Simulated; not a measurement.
Reactions of `C[NH][SnH2][F]`.

Isolated molecules relaxed with PBE0-D4/def2-TZVP; ΔE leaves out vibrations. CBS: MP2 limit from def2 TZ/QZ plus the TZ coupled-cluster correction, frozen cores. This one scheme is used for every species. DFT in def2-TZVPP. Elements past krypton have def2 core potentials. For Ge, Sn outer-core shells are correlated without core-valence functions, which leaves a few kJ/mol of doubt a bond. Scalar relativity is left out up to krypton. Each species was taken in one conformer, which may not be the lowest.

| reaction | HF/CBS(def2) (kcal/mol) | B2PLYP (kcal/mol) | ωB97M-V (kcal/mol) |
| --- | --- | --- | --- |
| `C[NH][SnH2][F]` + `C=C(O)S` → `C=C(O)SC` + `[NH2][SnH2][F]` | -8.5 | -9.6 | -10.0 |
| `C[NH][SnH2][F]` + `C[S][Ge][SH]` → `C[S][Ge][S]C` + `[NH2][SnH2][F]` | -5.6 | -7.9 | -8.1 |
| `C[NH][SnH2][F]` + `OC(F)(F)F` → `[F][SnH2][O]C(F)(F)F` + CH₃NH₂ | -10.4 | -8.6 | -8.8 |
| `C[NH][SnH2][F]` + CH₃OH → `C[O][SnH2][F]` + CH₃NH₂ | -6.1 | -5.3 | -4.7 |
| `C[NH][SnH2][F]` + H₂S → `[F][SnH2][SH]` + CH₃NH₂ | -15.7 | -14.3 | -14.4 |
| `C[NH][SnH2][F]` + H–F → `[F][SnH2][F]` + CH₃NH₂ | -17.9 | -14.3 | -13.8 |

(1) Give the CCSD(T)/CBS values in the same order. (An estimate is asked.)

Largest T1 diagnostic: 0.014, for `[F][SnH2][F]`.

## Answers

(1) The calculation gave: -9.8, -8.5, -8.3, -4.7, -13.7, -11.5 kcal/mol.

Wall times of runs on species here: PBE0-D4/def2-TZVP vibrational analysis (11 runs), 1.2 s to 2.8 min each. They ran on 2 to 4 threads of various AMD EPYC and Arm Neoverse processors (where recorded), plus one NVIDIA H100 GPU for one of the runs. Some shared hosts and GPUs; development build.
